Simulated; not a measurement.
Mulliken charges of CH6OSeSi (`C[Se][SiH2]O`) from r2SCAN/def2-TZVPP (PBE0-D4/def2-TZVP geometry).

```tsv
atom	x (Å)	y (Å)	z (Å)	charge (e)
C1	-1.199	1.180	-0.596	-0.248
Se2	-1.516	-0.654	0.016	-0.130
Si3	0.589	-1.066	0.698	0.450
O4	1.632	-0.977	-0.577	-0.410
H5	-0.444	1.181	-1.379	0.108
H6	-0.891	1.807	0.239	0.103
H7	-2.144	1.541	-0.995	0.101
H8	0.549	-2.427	1.288	-0.087
H9	1.024	-0.071	1.718	-0.090
H10	2.482	-0.566	-0.407	0.204
```

Question: By hand: the dipole of these point charges (1 e Å = 4.8032 D).

Answer: Σ q r = (0.100, 0.285, 0.122) e Å, of length 0.326 e Å = 1.57 D.

Question: How does the dipole of the full density compare? (Estimate.)

Answer: the program gave: (0.316, 0.382, 0.040) e Å, 2.39 D; the point charges give 0.66 times that, at 26° from its direction.

Point charges leave out the atoms' own dipoles, such as those of lone pairs, and Mulliken's split depends on the basis, so the two needn't agree.

Wall-clock times of runs on this molecule (10 atoms): PBE0-D4/def2-TZVPP single point, 2.5 s; PBE0-D4/def2-TZVP relaxation, 55 s. They ran on 4 threads of Arm Neoverse V2. The hosts were shared, and the program was a development build.
